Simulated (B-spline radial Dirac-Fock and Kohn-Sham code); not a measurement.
Levels of muonic ¹⁵⁹Tb

Nucleus: ¹⁵⁹Tb, uniformly charged sphere, rms radius 5.06 fm (measured, Angeli and Marinova 2013).

Input of the calculation (task.json; shells as n, l, electrons):

```json
{"items": [{
  "Z": 65,
  "q": 0,
  "cfg": [[1, 0, 2], [2, 0, 2], [2, 1, 6], [3, 0, 2], [3, 1, 6], [3, 2, 10], [4, 0, 2], [4, 1, 6], [4, 2, 10], [4, 3, 9], [5, 0, 2], [5, 1, 6], [6, 0, 2]],
  "A": 159,
  "rrms": 5.06,
  "do": "muonic",
  "nuclei": [[159, 158.925354, 5.06, "measured", "sphere"]]
}]}
```

Command: `python xray2_run.py task.json out`

The computed values come from a B-spline atomic structure program: the Dirac equation of a negative muon with reduced mass in the field of a spherical finite nucleus, with the Uehling potential to all orders; nuclear polarisation, deformation, hyperfine structure, self-energy, higher-order vacuum polarisation, relativistic recoil and electron screening are left out. For strongly deformed nuclei the low levels mix with nuclear rotations, which this model lacks.

```
level  binding (keV)  point nucleus, no QED (keV)  vacuum polarisation (keV)  ⟨r⟩ (fm)
1s1/2           7703                        12630                     50.796       9.0
2s1/2           2427                         3207                     12.674      28.7
2p1/2           3073                         3207                     19.697      18.9
2p3/2           2970                         3012                     18.145      19.8
3s1/2           1160                         1403                      4.631      60.3
3p1/2           1357                         1403                      6.335      47.7
3p3/2           1330                         1345                      5.990      48.8
3d3/2           1350                         1345                      5.565      40.0
3d5/2           1333                         1328                      5.322      40.8
```

Q: By how much does the finite nuclear size lower the 1s binding energy?

A: By 4981 keV, 39.43 % of the point-nucleus value (point value plus vacuum polarisation less the binding energy). The 1s orbit has ⟨r⟩ = 9.0 fm.
